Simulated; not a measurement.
CH4NS, SMILES `C[N+]S` (charge 1, multiplicity 1).

Cartesian coordinates (Å):
```xyz
7

C     -0.7320    -0.2085    -0.1038
N      0.2223     0.6809     0.4534
S      1.6937     0.8345     0.0754
H     -1.5755     0.4148    -0.4357
H     -0.3579    -0.8560    -0.8985
H     -1.1481    -0.7801     0.7389
H      1.8975    -0.0854    -0.9363
```
Charge +1, spin multiplicity 1.

Frozen-core energies in 6-31g from the program at a geometry from B3LYP-D3(BJ)/def2-TZVP; the HF reference has <S^2> = 0.00 and the T1 diagnostic is 0.026.

| level | energy (Ha) | difference from CCSDT(Q) (mHa) |
|---|---|---|
| HF | -491.66972 | 305.60 |
| MP2 | -491.93394 | 41.38 |
| CCSD | -491.96435 | 10.97 |
| CCSD(T) | -491.97385 | 1.47 |
| CCSDT(Q) | -491.97532 | 0.00 |
